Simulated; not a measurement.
C₉H₁₆, a cluster cut from hexagonal diamond, 25 atoms. Hardware: 2 threads of AMD EPYC 7R13 on a shared host and a share (18 GiB) of an NVIDIA H100 80GB HBM3.

Correlated methods freeze 9 core orbitals.

**Question.** How many basis functions does each of these runs have, and roughly what does it cost? PBE-D4/def2-SVP, charge 1 doublet, relaxation, 8 steps; PBE-D4/def2-SVP, charge -1 doublet, relaxation, 4 steps; CCSD(T)/def2-TZVPP, charge 0 singlet, energy, from earlier orbitals; PBE-D4/def2-TZVP, charge -1 doublet at the geometry of the charge 0 singlet, energy, from earlier orbitals; B2PLYP/def2-TZVP, charge 0 singlet, energy and forces, from earlier orbitals; PBE0-D4/def2-TZVP, charge 1 doublet, energy, from earlier orbitals; HF/STO-3G, charge 0 singlet, energy; RPA@PBE/def2-TZVP, charge 0 singlet, energy, from earlier orbitals; PBE0-D4/def2-TZVP, charge -1 doublet at the geometry of the charge 0 singlet, energy; r2SCAN-D4/def2-TZVP, charge 0 singlet, energy, from earlier orbitals; PBE-D4/def2-SVP, charge 0 singlet, energy, from earlier orbitals; revPBE-D4/def2-TZVP, charge 0 singlet, energy, from earlier orbitals.

**Answer.** Other jobs shared the machine, so times can vary by a factor of up to 3. A dash marks memory too small to be measured apart from the calling script's.

```tsv
run	functions	fitting or Cholesky vectors	wall time	peak host memory (GiB)
HF/STO-3G, charge 0 singlet, energy	61	884	1.7 s	–
PBE-D4/def2-SVP, charge 0 singlet, energy, from earlier orbitals	206	2350	2.5 s	0.83
r2SCAN-D4/def2-TZVP, charge 0 singlet, energy, from earlier orbitals	375	2324	3.1 s	0.91
revPBE-D4/def2-TZVP, charge 0 singlet, energy, from earlier orbitals	375	2324	3.2 s	0.87
PBE-D4/def2-TZVP, charge -1 doublet at the geometry of the charge 0 singlet, energy, from earlier orbitals	375	2324	4 s	0.92
RPA@PBE/def2-TZVP, charge 0 singlet, energy, from earlier orbitals	375	2606	4.5 s	2
PBE0-D4/def2-TZVP, charge 1 doublet, energy, from earlier orbitals	375	2324	8.5 s	0.92
PBE0-D4/def2-TZVP, charge -1 doublet at the geometry of the charge 0 singlet, energy	375	2324	10 s	0.98
B2PLYP/def2-TZVP, charge 0 singlet, energy and forces, from earlier orbitals	375	2606	12 s	2.5
PBE-D4/def2-SVP, charge -1 doublet, relaxation, 4 steps	206	2350	13 s	0.85
PBE-D4/def2-SVP, charge 1 doublet, relaxation, 8 steps	206	2350	37 s	0.85
CCSD(T)/def2-TZVPP, charge 0 singlet, energy, from earlier orbitals	503	2942	3 min	3
```
